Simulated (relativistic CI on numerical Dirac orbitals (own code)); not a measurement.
# Fr66+: computed level list

Calculated at this level of theory: Dirac-Coulomb-Breit CI, separate exchange-only KLI orbitals for each configuration, model QED (radiative potential, 1s self-energy scaled to tabulated hydrogen-like ionisation energies), unscaled Slater integrals (own radial code, finite nucleus).

CI space (outside the closed core [Ne]): 3s2.3p6.3d3, 3s2.3p5.3d4, 3s.3p6.3d4, 3s2.3p6.3d2.4s, 3s2.3p6.3d2.4p, 3s2.3p6.3d2.4d, 3s2.3p5.3d3.4s, 3s2.3p6.3d2.4f, 3s2.3p5.3d3.4p, 3s.3p6.3d3.4s, 3s2.3p6.3d.4s.4p, 3p6.3d5, 3p5.3d6, 3p5.3d5.4s, 3s2.3p6.3d.4s2, 3s2.3p6.4s2.4p, 3s2.3p6.4s2.4d, 3p6.3d4.4s, 3p5.3d4.4s2. Double excitations out of closed p, d and f shells are left out; levels of such configurations are missing from the list, as are those of other unlisted configurations, and high levels can miss mixing partners. These lack a partner that the ground configuration has and come out too high: 3s2.3p5.3d3.4p.

The lowest level is 3s2.3p6.3d3 2D_3/2, with 42 % of that term; Hund's rules for 3s2.3p6.3d3 give 4F with J = 3/2, of which the calculation keeps J, while another term leads.

```tsv
No.	Configuration	Term	J	E (eV)	%	Next component (%)	Lifetime (s)
1	3s2.3p6.3d3	2D	3/2	0.000	42	40 4F	
2	3s2.3p6.3d3	4F	5/2	147.439	79	19 2D	2.76e-08
3	3s2.3p6.3d3	4P	3/2	155.098	38	34 4F	3.51e-08
4	3s2.3p6.3d3	2H	9/2	158.715	49	41 2G	
5	3s2.3p6.3d3	2G	7/2	160.025	51	26 4F	4.98e-05
6	3s2.3p6.3d3	4P	1/2	162.013	56	44 2P	9.54e-08
7	3s2.3p6.3d3	2D	5/2	193.307	51	25 2F	4.12e-07
8	3s2.3p6.3d3	4F	7/2	305.378	71	27 2G	1.64e-08
9	3s2.3p6.3d3	4F	9/2	311.190	48	40 2H	2.75e-08
10	3s2.3p6.3d3	4P	3/2	318.753	40	36 2D	1.48e-08
11	3s2.3p6.3d3	2H	11/2	322.322	100		7.35e-08
12	3s2.3p6.3d3	2P	1/2	322.490	56	44 4P	2.20e-08
13	3s2.3p6.3d3	4P	5/2	323.210	44	36 2D	2.62e-08
14	3s2.3p6.3d3	2F	7/2	334.901	75	23 2G	5.71e-08
15	3s2.3p6.3d3	2F	5/2	336.017	47	37 2D	4.27e-08
16	3p5.3d4(3P)	4D°	3/2	357.275	20	20 4P°	4.84e-11
17	3s2.3p6.3d3	2D	3/2	363.125	84	12 2P	3.36e-08
18	3s2.3p6.3d3	2G	9/2	469.898	47	42 4F	1.45e-08
19	3s2.3p6.3d3	2P	3/2	488.077	45	37 2D	1.40e-08
20	3p5.3d4(3P)	4D°	5/2	496.672	29	22 6D°	4.20e-11
21	3s2.3p6.3d3	2D	5/2	500.927	57	21 2F	1.26e-08
22	3p5.3d4(5D)	4P°	1/2	506.491	27	23 2P°	2.10e-11
23	3p5.3d4(3P)	2D°	3/2	507.717	25	22 4F°	6.21e-11
24	3p5.3d4(3F)	4F°	9/2	509.354	27	21 2G°	5.32e-11
25	3p5.3d4(1D)	2F°	7/2	509.992	25	22 4D°	4.15e-11
26	3p5.3d4(1G)	2H°	11/2	513.526	30	30 4G°	8.44e-11
27	3s2.3p5.3d4	2F°	7/2	517.796	20	20 2G°	3.48e-11
28	3s2.3p5.3d4	2D°	5/2	525.052	23	23 2F°	2.91e-11
29	3p5.3d4(3F)	4D°	3/2	530.357	22	18 4P°	3.10e-11
30	3p5.3d4(3F)	4D°	5/2	534.216	24	18 4F°	6.07e-11
```

Energies count from the lowest computed level; ° marks odd parity; lifetimes are radiative, by E1, M1, E2, M2, E3 decay to levels of this space only; some are left blank where a channel outside the calculation adds to the decay or the decay crosses a small, uncertain gap. Percentages are summed over parent terms; the parents shown are those of the largest component, closed shells are left out there.

The mean weight of the leading LS term, summed over parents, in these 30 levels is 45 %, and that of the leading jj configuration (from the same eigenvectors) 99 %, so jj coupling describes them better and the LS labels are nominal.

At this charge energies of transitions that change n are usually good to better than 1 %, and those within a shell (Δn = 0) to a few per cent.

LS names give the leading component of a level, which can be under half, so a name can repeat, a term be missing and a line seem to break the LS rules.

Cost: the run behind this took 1.1 s on one thread of Arm Neoverse V2. The host was shared, so the time is rough.
